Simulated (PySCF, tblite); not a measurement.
C5H8BClF2.
Numbering: `[BH2:1][C@@H:2]1[C@@H:3]([F:4])[C@H:5]([F:6])[C@@H:7]1[CH2:8][Cl:9]` (hydrogens: H10, H11 on B1; H12 on C2; H13 on C3; H14 on C5; H15 on C7; H16, H17 on C8)

Jobs on this species (17 atoms, 78 electrons) with PySCF (density fitting) and tblite. Hardware of each: one thread of an Arm Neoverse N1, no GPU (shared host). Times come from a shared host and carry two figures at best.

```tsv
level and settings	work	basis functions	SCF cycles	wall time
PBE0/pcSseg-1	shieldings, ring-centre shieldings, charges and field gradients	200	?	?
GFN2-xTB	Hessian by finite differences	–	–	–
GFN2-xTB	L-BFGS relaxation	–	–	–
```

**Question.** Fill in the missing figures.

**Answer.** 
- PBE0/pcSseg-1; shieldings, ring-centre shieldings, charges and field gradients: 67 s, 14 SCF cycles
